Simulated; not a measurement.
Fe+, 25 electrons, occupied as [Ar] 3d6 4s1 (the NIST ground configuration).

Method: scalar-relativistic Kohn-Sham, AM05, spin-polarised, spherical densities, finite nucleus; open shells are filled with parallel spins first; Fermi nuclear charge, rms radius 3.7377 fm; computed with a radial shooting solver on a logarithmic mesh with Libxc functionals.

Energy parts (eV):
| part | energy |
|---|---|
| total | -34563.598 |
| kinetic | 34965.018 |
| electron-nucleus | -82511.033 |
| Hartree | 14435.827 |
| exchange-correlation | -1453.411 |

Orbitals (lengths in bohr, moments of r in powers of bohr; <r^-3> diverges for s and p1/2; r(90%) holds 90 % of the orbital's charge):
orbital	occ.	eigenvalue (eV)	<r^-3>	r(90%)
1s up	1	-6992.321	-	0.105
1s down	1	-6992.268	-	0.105
2s up	1	-826.6968	-	0.415
2s down	1	-824.6960	-	0.414
2p up	3	-706.1013	479.0	0.387
2p down	3	-704.5737	480.6	0.386
3s up	1	-103.5347	-	1.22
3s down	1	-99.2840	-	1.22
3p up	3	-69.8088	60.18	1.32
3p down	3	-65.5964	59.30	1.33
3d up	5	-17.3816	5.057	1.91
3d down	1	-13.3078	4.842	2.02
4s up	1	-13.0770	-	3.93
4s down	0	-10.8060	-	4.28
4p up	0	-7.8150	3.647	4.98
4p down	0	-6.2768	2.558	5.68

The highest occupied level is 4s up at -13.077 eV. The electron density at the nucleus is 1.514e+04 e/bohr^3 (large components only).

Cost: the run behind this took 0.17 s of wall time on one thread of AMD EPYC 7R43. The host was shared with other jobs, which can slow a run.
